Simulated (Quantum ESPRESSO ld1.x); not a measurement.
Results of a calculation; reference values are marked as such.
All-electron atom: Cm+ in [Rn] 5f7 7s2.

Level of theory: scalar-relativistic Kohn-Sham, LDA (Slater exchange, VWN5 correlation), spin-polarised, spherical densities, point nucleus; open shells are filled with parallel spins first (ld1.x of Quantum ESPRESSO 7.5).

Energy parts (hartree):
part                      energy
total                 -31210.458
kinetic                37484.233
electron-nucleus      -79705.459
Hartree                11505.743
exchange-correlation    -494.975

Orbitals (lengths in bohr, moments of r in powers of bohr; r(90%) holds 90 % of the orbital's charge):
| orbital | occ. | eigenvalue (hartree) | <r^2> | r(90%) |
|---|---|---|---|---|
| 1s up | 1 | -4736.93 | 0.0002311 | 0.0238 |
| 1s down | 1 | -4736.93 | 0.0002311 | 0.0238 |
| 2s up | 1 | -900.751 | 0.003434 | 0.0840 |
| 2s down | 1 | -900.749 | 0.003434 | 0.0840 |
| 2p up | 3 | -735.995 | 0.003150 | 0.0830 |
| 2p down | 3 | -735.993 | 0.003150 | 0.0830 |
| 3s up | 1 | -230.829 | 0.02202 | 0.204 |
| 3s down | 1 | -230.800 | 0.02202 | 0.204 |
| 3p up | 3 | -185.608 | 0.02406 | 0.215 |
| 3p down | 3 | -185.577 | 0.02406 | 0.215 |
| 3d up | 5 | -149.115 | 0.02011 | 0.203 |
| 3d down | 5 | -149.090 | 0.02010 | 0.203 |
| 4s up | 1 | -60.5526 | 0.1007 | 0.427 |
| 4s down | 1 | -60.5305 | 0.1007 | 0.427 |
| 4p up | 3 | -45.8186 | 0.1191 | 0.467 |
| 4p down | 3 | -45.7981 | 0.1191 | 0.467 |
| 4d up | 5 | -31.9551 | 0.1293 | 0.495 |
| 4d down | 5 | -31.9326 | 0.1292 | 0.495 |
| 4f up | 7 | -17.5770 | 0.1251 | 0.505 |
| 4f down | 7 | -17.5456 | 0.1250 | 0.505 |
| 5s up | 1 | -14.0756 | 0.4201 | 0.864 |
| 5s down | 1 | -13.9781 | 0.4182 | 0.862 |
| 5p up | 3 | -9.41921 | 0.5391 | 0.985 |
| 5p down | 3 | -9.29721 | 0.5362 | 0.982 |
| 5d up | 5 | -4.78551 | 0.7369 | 1.17 |
| 5d down | 5 | -4.64296 | 0.7336 | 1.17 |
| 5f up | 7 | -0.59430 | 1.770 | 1.92 |
| 5f down | 0 | -0.45619 | 1.951 | 2.03 |
| 6s up | 1 | -2.40968 | 1.994 | 1.90 |
| 6s down | 1 | -2.27702 | 2.036 | 1.92 |
| 6p up | 3 | -1.28386 | 3.096 | 2.39 |
| 6p down | 3 | -1.18609 | 3.236 | 2.45 |
| 7s up | 1 | -0.40337 | 12.99 | 4.90 |
| 7s down | 1 | -0.38559 | 13.72 | 5.04 |

The highest occupied level is 7s down at -10.492 eV. The configuration is held as typed, so some empty levels lie below it. The density falls to 0.001 e/bohr^3 at r = 4.79 bohr.

Timing: the run behind this took 2.3 s (wall time) on one thread (processor not recorded).
